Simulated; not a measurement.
Results of a calculation; reference values are marked as such.
Initial-state core-level shifts of the einsteinium ion Es+ when its valence configuration changes from [Rn] 5f11 7s1. Level of theory: scalar-relativistic Kohn-Sham, r2SCAN, spin-unpolarised, spherical densities, finite nucleus; meta-GGA in the generalised Kohn-Sham scheme; Fermi nuclear charge, rms radius 5.85 fm (estimated from 0.836 A^(1/3) + 0.57 fm) (a radial shooting solver on a logarithmic mesh with Libxc functionals). Shifts are changes of the shell-averaged eigenvalues in eV (positive: less bound); the change of the density at the nucleus, which sets a Mossbauer isomer shift, is in e/bohr^3, on a base of 1.255e+07.

| valence | 1s | 3p | 4s | 6p | density at nucleus |
|---|---|---|---|---|---|
| 5f9 7s1 7p2 | -17.552 | -18.766 | -18.689 | -11.961 | +482 |
| 5f9 6d1 7p2 | -15.893 | -17.062 | -16.994 | -10.487 | +46 |
| 5f10 7s1 7p1 | -8.496 | -9.041 | -9.020 | -6.034 | +217 |
| 5f11 7s0.5 7p0.5 | -0.885 | -0.871 | -0.872 | -0.883 | -144 |
| 5f11 7p1 | -1.723 | -1.692 | -1.695 | -1.731 | -293 |
| 5f10 7s2 | -6.764 | -7.331 | -7.309 | -4.351 | +562 |
| 5f12 | +5.826 | +6.262 | +6.265 | +4.088 | -406 |
| 5f10 6d1 7s1 | -5.451 | -5.986 | -5.965 | -3.064 | +189 |
| 5f10 6d1 7p1 | -7.131 | -7.642 | -7.623 | -4.719 | -143 |

Cost: 10 timed runs behind this needed 0.15 to 0.19 s of wall time each (median 0.17 s), on one thread (processor not recorded).
